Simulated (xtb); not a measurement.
C$_{3}$H$_{9}$O$_{4}$Si, charge -1, singlet, geometry from GFN2-xTB (a state made from the parent by changing its charge), atoms displaced at random by about 0.06 Å a coordinate; GFN2-xTB (xtb).

This input is right and runs as meant.

The xtb input:
```
$ xtb mol.xyz --gfn 2 --chrg -1 --uhf 0 --opt --json

# file mol.xyz
17

C     -0.34588734     2.27647530     0.24428519
O     -0.11065726     1.30218979    -0.57214401
Si    -0.02579479    -0.35788467    -0.24163238
O      0.14276433    -1.26330892    -1.46045769
O     -1.19749178    -0.70385125     0.75688113
C     -2.50598947    -0.73208516     0.16875572
O      1.21756958    -0.32972397     0.92581757
C      2.56785638    -0.16852875     0.49521501
H     -0.34373156     3.23448452    -0.16491198
H     -1.19147221     2.09951674     0.95067562
H      0.50881428     2.35856253     1.00550287
H     -2.80504809     0.09815561    -0.45645693
H     -2.31528397    -1.62204710    -0.56663345
H     -3.29916210    -1.03003272     0.72503409
H      3.23413420    -0.36603150     1.18268352
H      2.75368055     0.74475524     0.01465525
H      2.73623662    -0.93847894    -0.33685733
```

It converges to -29.39220 Eh.

Edit:
```diff
-$ xtb mol.xyz --gfn 2 --chrg -1 --uhf 0 --opt --json
+$ xtb mol.xyz --gfn 2 --chrg -1 --uhf 0 --opt --gnf2 --json
```

### Question
Predict the outcome of the edited job.

### Answer
An option is misspelt. The program ignores the option; the run is otherwise unchanged.

Edit:
```diff
-$ xtb mol.xyz --gfn 2 --chrg -1 --uhf 0 --opt --json
+$ xtb mol.xyz --gfn 2 --chrg -1 --uhf 0 --opt --cycles 2 --json
```

### Question
Predict the outcome of the edited job.

### Answer
--cycles 2 stops the optimiser early. The run doesn't converge: `*** FAILED TO CONVERGE GEOMETRY OPTIMIZATION IN 2 ITERATIONS ***`.

Edit:
```diff
-$ xtb mol.xyz --gfn 2 --chrg -1 --uhf 0 --opt --json
+$ xtb mol.xyz --gfn 3 --chrg -1 --uhf 0 --opt --json
```

### Question
Predict the outcome of the edited job.

### Answer
--gfn 3 names no method. The program accepts it and gives the same energy as the correct input, -29.39220 Eh, so here the slip does no harm.
